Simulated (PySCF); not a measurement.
**Correlation energy of Ac²⁺ (actinium, charge +2)**

[Rn] 7p1, 2P determinant (an excited configuration). All numbers are calculated (PySCF 2.14, the spin-free X2C one-electron Hamiltonian (Gaussian nucleus), in cc-pVDZ-X2C). Frozen: [Kr] 4d10 4f14; 27 electrons correlated.

MP2 pair energies summed by pair of shells (mhartree):

```tsv
pair	energy	share (%)
5d-5d	-118.90	26.8
5d-6p	-115.98	26.1
6p-6p	-99.95	22.5
6s-6p	-26.68	6.0
5d-6s	-23.50	5.3
5p-5d	-17.62	4.0
6p-7p	-13.29	3.0
5p-6p	-5.90	1.3
6s-6s	-4.67	1.1
5p-5p	-4.66	1.1
5p-6s	-3.48	0.8
5d-7p	-3.13	0.7
5s-5d	-2.83	0.6
5s-5p	-1.32	0.3
6s-7p	-0.61	0.1
5s-6p	-0.52	0.1
5s-5s	-0.27	0.1
5s-6s	-0.23	0.1
5p-7p	-0.15	0.0
5s-7p	-0.01	0.0
```

Total MP2 correlation energy: -443.70 mhartree.

Same-spin part -157.98 and opposite-spin part -285.72 mhartree; SCS-MP2 scales them by 1/3 and 6/5 to -395.52 mhartree.

This basis was not built for core-valence correlation, so the inner-shell part is incomplete.
